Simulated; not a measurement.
`C[B](Cl)[InH2]` + ethanol → `CC[O][InH2]` + `CBCl` at 298.15 K and 1 bar (cleavage of the In–B bond).

Gas-phase electronic energies from the program, PBE0-D4/def2-TZVP geometries. CCSD(T)/CBS adds triple-zeta CCSD(T) − MP2 to the extrapolated MP2 energy (def2 sets, frozen cores). Elements past krypton have def2 core potentials. For In outer-core shells are correlated without core-valence functions, which leaves a few kJ/mol of doubt a bond. One conformer a species, not always the lowest.

```
         species  CCSD(T)/CBS energy (Eh)  H − E (kJ/mol)  S (J/(mol·K))
`C[B](Cl)[InH2]`               -715.45322           160.5          368.7
           `CCO`               -154.88256           224.2          269.4
   `CC[O][InH2]`               -345.28422           234.3          351.8
          `CBCl`               -525.07110           144.9          287.1
```

H − E and S are ideal-gas, rigid-rotor, harmonic terms from PBE0-D4/def2-TZVP, for one conformer and one mirror image of each species. 1 Eh = 2625.50 kJ/mol, R = 8.31446 J/(mol·K).

Question: By hand: ΔE, ΔH, ΔS and ΔG.

Answer: ΔE = (-345.28422) + (-525.07110) − (-715.45322) − (-154.88256) = -0.01954 Eh = -51.3 kJ/mol. Δ(H − E) = 234.3 + 144.9 − 160.5 − 224.2 = -5.5, so ΔH = -56.8 kJ/mol. ΔS = 351.8 + 287.1 − 368.7 − 269.4 = 0.8 J/(mol·K). ΔG = -56.8 − 298.15 × (0.8)/1000 = -57.0 kJ/mol.

Question: By hand: the equilibrium constant, and the temperature at which ΔG would vanish if ΔH and ΔS stayed fixed.

Answer: log₁₀ K = −ΔG/(RT ln 10) = 10.0. ΔH and −TΔS have one sign here, so there is no such temperature. One of them is within its doubt of zero, so this could turn.

The number of gas molecules stays the same, so ΔS is small and ΔH decides. A doubt of 5 kJ/mol in ΔE shifts log₁₀ K by 0.9 here. Other conformers and mirror images would add mixing entropy, several J/(mol·K) or more a flexible species. Modes under 60 cm⁻¹, often nearly free rotors, make the harmonic entropy too high. These are equilibria of isolated gas molecules and say nothing of rates. Largest T1 diagnostic: 0.016 (customary marks: 0.02 for closed shells, 0.045 for open ones).

Wall times of runs on species here (7 to 11 atoms): PBE0-D4/def2-TZVP relaxation (4 runs), 9 to 43 s each on 2 threads, plus one NVIDIA H100 GPU for one of the runs; PBE0-D4/def2-TZVP vibrational analysis (4 runs), 52 s to 5.3 min each on 2 threads, plus one NVIDIA H100 GPU for one of the runs. The processor was AMD EPYC 7R13 (where recorded). Some hosts and some GPUs were shared, so the times are rough. The program was a development build.
